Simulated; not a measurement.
A set of 12 reactions (ligand exchange), with CCSD(T)/CBS values in kJ/mol:

```tsv
reaction	ΔE
`C[SiH](F)Br` + `O=CO` → `O=CO[SiH](F)Br` + CH₄	-84.6
`C=[C]([SiH3])[GeH3]` + `[OH][Al]([OH])[O][SiH3]` → `[OH][Al]([O][SiH3])[O][SiH3]` + `C=[CH][GeH3]`	-101.3
`[CH3][Ta](=[O])([F])[F]` + CH₃OH → `C[O][Ta](=[O])([F])[F]` + CH₄	-163.8
`NC[S][AlH2]` + `C[NH][AlH2]` → `C[N]([AlH2])[AlH2]` + `NCS`	32.0
`O[SiH2]C#[C][GeH2][OH]` + `OC=S` → `O[SiH2]OC=S` + `C#[C][GeH2][OH]`	-57.5
`C[Se][SnH2][Cl]` + H₂S → `[SH][SnH2][Cl]` + `C[SeH]`	22.0
`C[SiH2]OB(O)O` + `N[SiH2]F` → `C[SiH2]N[SiH2]F` + `OB(O)O`	39.1
`[SiH3][GeH2][GeH2][SiH2][GeH3]` + CH₃NH₂ → `C[NH][GeH2][SiH3]` + `[GeH3][SiH2][GeH3]`	53.7
`C[SiH2][SiH2][SiH2]F` + `BS` → `BS[SiH2][SiH2]C` + `F[SiH3]`	-51.4
`[SiH3][O][AlH][SiH3]` + `O[SiH3]` → `[SiH3][O][AlH][O][SiH3]` + SiH₄	-164.4
`Cl[SiH2]BBr` + NH₃ → `NB[SiH2]Cl` + HBr	-54.4
`BN[SiH2][SiH3]` + `CSS` → `CSS[SiH2][SiH3]` + `BN`	-29.0
```

Gas-phase electronic energies from the program, PBE0-D4/def2-TZVP geometries. CCSD(T)/CBS adds triple-zeta CCSD(T) − MP2 to the extrapolated MP2 energy (def2 sets, frozen cores). This one scheme is used for every species. DFT in def2-TZVPP. def2 core potentials past Kr. For Br, Ge, Se, Sn, Ta outer-core shells are correlated without core-valence functions, which leaves a few kJ/mol of doubt a bond. Scalar relativity is left out up to krypton. One conformer a species, not always the lowest.

Problem. Give the mean, mean absolute and largest difference (level minus CCSD(T)/CBS, kJ/mol) for: PBE-D4, ωB97X-V, ωB97M-V, B2PLYP, PBE, r2SCAN, PBE0, MP2/def2-TZVPP, SCS-MP2/def2-TZVPP, HF/def2-QZVPP, SCS-MP2/def2-QZVPP, HF/CBS(def2), MP2/CBS(def2), CCSD/CBS(def2). (An estimate is asked.)

Solution. The calculation gave: 
```tsv
level	mean	mean absolute	largest
PBE-D4	5.8	10.1	25.3
ωB97X-V	-0.8	3.7	-7.6
ωB97M-V	-1.4	2.5	-9.5
B2PLYP	-2.7	4.6	-9.6
PBE	6.0	10.2	26.5
r2SCAN	0.3	4.3	8.3
PBE0	4.2	7.4	18.9
MP2/def2-TZVPP	-2.9	3.2	-10.4
SCS-MP2/def2-TZVPP	-4.4	5.4	-12.9
HF/def2-QZVPP	-7.8	13.0	-32.3
SCS-MP2/def2-QZVPP	-4.0	4.7	-12.9
HF/CBS(def2)	-7.9	13.1	-32.5
MP2/CBS(def2)	-1.7	3.5	-11.4
CCSD/CBS(def2)	-0.5	1.6	-4.9
```

The largest T1 diagnostic in the set is 0.020, for `[CH3][Ta](=[O])([F])[F]` (customary mark 0.02).

CCSD(T)/CBS is a level of theory with its own doubt, and the functionals carry their triple-zeta basis error, so these figures describe this set and don't rank the functionals.

Wall times of runs on species here (2 to 17 atoms): PBE-D4/def2-TZVPP single point (47 runs), 0.2 to 4.1 s each on 2 to 8 threads, plus one NVIDIA H100 GPU for 4 of the runs; wB97X-V/def2-TZVPP single point (47 runs), 0.45 to 15 s each on 2 to 8 threads, plus one NVIDIA H100 GPU for 4 of the runs; MP2/def2-QZVPP single point (34 runs), 3.1 to 42 s each on 2 to 8 threads, plus one NVIDIA H100 GPU for 5 of the runs; PBE0-D4/def2-TZVP vibrational analysis (34 runs), 1.7 s to 3.5 min each on 2 to 8 threads, plus one NVIDIA H100 GPU for one of the runs. They ran on various AMD EPYC, Arm Neoverse and Intel Xeon processors (where recorded). Some hosts and some GPUs were shared, and the program was a development build.
